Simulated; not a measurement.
Reactions of `F[Si]Cl`.

Calculated with an electronic-structure code (gas phase, PBE0-D4/def2-TZVP geometries, no zero-point term in ΔE). CBS: MP2 limit from def2 TZ/QZ plus the TZ coupled-cluster correction, frozen cores. Small cases extrapolate CCSD(T) itself. Functionals use def2-TZVPP. For Br outer-core shells are correlated without core-valence functions, which leaves a few kJ/mol of doubt a bond. Scalar relativity is left out up to krypton. One conformer a species, not always the lowest.

```tsv
reaction	CCSD(T)/CBS(def2) (kJ/mol)
`F[Si]Cl` + CH₃OH → `CO[Si]F` + HCl	-22
`F[Si]Cl` + HBr → `Cl[Si]Br` + H–F	41
`F[Si]Cl` + CH₄ → `C[Si]F` + HCl	154
`F[Si]Cl` + CH₃OH → `CO[Si]Cl` + H–F	17
`F[Si]Cl` + HCl → `Cl[Si]Cl` + H–F	?
`F[Si]Cl` + NH₃ → `N[Si]F` + HCl	?
```

(1) Fill in the missing values. (Estimate.)

Largest T1 diagnostic: 0.014, for `CO[Si]F`.

Extrapolated directly: `F[Si]Cl` + CH₄ → `C[Si]F` + HCl; `F[Si]Cl` + HCl → `Cl[Si]Cl` + H–F; `F[Si]Cl` + NH₃ → `N[Si]F` + HCl.

Results:

(1) Computed: `F[Si]Cl` + HCl → `Cl[Si]Cl` + H–F: +41.1 kJ/mol; `F[Si]Cl` + NH₃ → `N[Si]F` + HCl: +22.5 kJ/mol.

Wall-clock times of runs on species here (2 to 7 atoms): PBE0-D4/def2-TZVPP single point (13 runs), 0.15 to 2.6 s each; PBE0-D4/def2-TZVP vibrational analysis (13 runs), 1.2 to 85 s each. They ran on 2 to 4 threads of various AMD EPYC and Arm Neoverse processors (where recorded). Some hosts were shared, and the program was a development build.
